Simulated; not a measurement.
Reactions of C$_{2}$H$_{7}$BF$_{2}$Si, SMILES `C[SiH2]C(F)BF`.

Computed with an electronic-structure code on PBE0-D4/def2-TZVP structures; ΔE is electronic, products minus reactants. CBS: MP2 limit from def2 TZ/QZ plus the TZ coupled-cluster correction, frozen cores. This one scheme is used for every species. For As, Ge, Se outer-core shells are correlated without core-valence functions, which leaves a few kJ/mol of doubt a bond. Scalar relativity is left out up to krypton. Each species was taken in one conformer, which may not be the lowest.

| reaction | CCSD(T)/CBS(def2) (kJ/mol) |
| --- | --- |
| `C[SiH2]C(F)BF` + `OC(F)(F)F` → `FBOC(F)(F)F` + `C[SiH2]CF` | ? |
| `C[SiH2]C(F)BF` + H₂Se → `FB[SeH]` + `C[SiH2]CF` | -62 |
| `C[SiH2]C(F)BF` + H₂S → `C[SiH2]C(F)S` + `BF` | 48 |
| `C[SiH2]C(F)BF` + `CCCCl` → `C[SiH2]CCCl` + `CC(F)BF` | -9 |
| `C[SiH2]C(F)BF` + `OC(F)(F)F` → `C[SiH2]OC(F)(F)F` + `FBCF` | -101 |
| `C[SiH2]C(F)BF` + `CC(F)(F)F` → `C[SiH2]C(F)(F)F` + `CC(F)BF` | ? |
| `C[SiH2]C(F)BF` + `[OH][GeH3]` → `FB[O][GeH3]` + `C[SiH2]CF` | -146 |
| `C[SiH2]C(F)BF` + `[AsH3]` → `C[SiH2][AsH2]` + `FBCF` | ? |
| `C[SiH2]C(F)BF` + `N[PH][AlH2]` → `C[SiH2]N[PH][AlH2]` + `FBCF` | -64 |
| `C[SiH2]C(F)BF` + NH₃ → `C[SiH2]N` + `FBCF` | -50 |

(1) Fill in the missing values. (An estimate is asked.)

Largest T1 diagnostic: 0.013, for `BF`.

Results:

(1) Computed: `C[SiH2]C(F)BF` + `OC(F)(F)F` → `FBOC(F)(F)F` + `C[SiH2]CF`: -117.9 kJ/mol; `C[SiH2]C(F)BF` + `CC(F)(F)F` → `C[SiH2]C(F)(F)F` + `CC(F)BF`: +40.1 kJ/mol; `C[SiH2]C(F)BF` + `[AsH3]` → `C[SiH2][AsH2]` + `FBCF`: -36.7 kJ/mol.

Wall times of runs on species here (3 to 14 atoms): PBE0-D4/def2-TZVP relaxation (24 runs), 0.6 to 70 s each on 2 to 4 threads, plus one NVIDIA H100 GPU for 2 of the runs; PBE0-D4/def2-TZVP vibrational analysis (20 runs), 2.1 s to 4.6 min each on 2 to 4 threads. They ran on various AMD EPYC, Arm Neoverse and Intel Xeon processors (where recorded). Some hosts and some GPUs were shared, and the program was a development build.
